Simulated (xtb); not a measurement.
C₄H₅, doublet, geometry from GFN2-xTB; GFN2-xTB with ALPB(water) (xtb 6.7.1).

This input is right and runs as meant.

The xtb input:
```
$ xtb mol.xyz --gfn 2 --chrg 0 --uhf 1 --alpb water --json

# file mol.xyz
9

C     -0.01669866    -0.14473260     2.05451619
C     -0.00572650    -0.05021694     0.70569704
C      0.00420741     0.03413279    -0.51310411
C      0.01585773     0.13725248    -1.95067878
H     -0.94506085    -0.19981979     2.59400011
H      0.90273351    -0.16585290     2.61141141
H     -0.00059800     1.18728795    -2.25276024
H      0.91722312    -0.32377874    -2.35724285
H     -0.86013765    -0.35645090    -2.37399048
```

It converges to -10.98157 Eh.

Edit:
```diff
-H     -0.94506085    -0.19981979     2.59400011
+H    -0.15595299   -0.15299568    2.13543878
```

### Question
What does the program do after this edit?

### Answer
Atom 5 was placed far too close to atom 1. The run ends without an error, but with the wrong result: 0.63555 Eh against -10.98157 Eh for the correct input (11.62 Eh). Signs: gap 4.62 eV in place of 4.37 eV; gradient norm 76.570 Eh/bohr in place of 0.003 Eh/bohr.

Edit:
```diff
-$ xtb mol.xyz --gfn 2 --chrg 0 --uhf 1 --alpb water --json
+$ xtb mol.xyz --gfn 3 --chrg 0 --uhf 1 --alpb water --json
```

### Question
What happens when this is run?

### Answer
--gfn 3 names no method. The program accepts it and gives the same energy as the correct input, -10.98157 Eh, so here the slip does no harm.

Edit:
```diff
-C     -0.01669866    -0.14473260     2.05451619
-C     -0.00572650    -0.05021694     0.70569704
-C      0.00420741     0.03413279    -0.51310411
-C      0.01585773     0.13725248    -1.95067878
-H     -0.94506085    -0.19981979     2.59400011
-H      0.90273351    -0.16585290     2.61141141
-H     -0.00059800     1.18728795    -2.25276024
-H      0.91722312    -0.32377874    -2.35724285
-H     -0.86013765    -0.35645090    -2.37399048
+C    -0.03155589   -0.27350498    3.88247292
+C    -0.01082152   -0.09489626    1.33357413
+C     0.00795085    0.06450162   -0.96962624
+C     0.02996677    0.25936960   -3.68624865
+H    -1.78590618   -0.37760468    4.90194978
+H     1.70591910   -0.31341656    4.93485236
+H    -0.00113006    2.24364906   -4.25709988
+H     1.73330049   -0.61185314   -4.45454340
+H    -1.62542459   -0.67359458   -4.48619183
```

### Question
What does the program do after this edit?

### Answer
Coordinates in bohr were typed where the program reads ångström. The run doesn't converge: `-1- scf: Self consistent charge iterator did not converge`.

Edit:
```diff
-$ xtb mol.xyz --gfn 2 --chrg 0 --uhf 1 --alpb water --json
+$ xtb mol.xyz --gfn 2 --uhf 1 --alpb water --json
+# file .CHRG
+1
+
```

### Question
What happens when this is run?

### Answer
A .CHRG file left from another job sets the charge, as no --chrg was typed. The run ends without an error, but with the wrong result: -10.62581 Eh against -10.98157 Eh for the correct input (223.2 kcal/mol). Signs: gap 1.42 eV in place of 4.37 eV; gradient norm 0.096 Eh/bohr in place of 0.003 Eh/bohr.
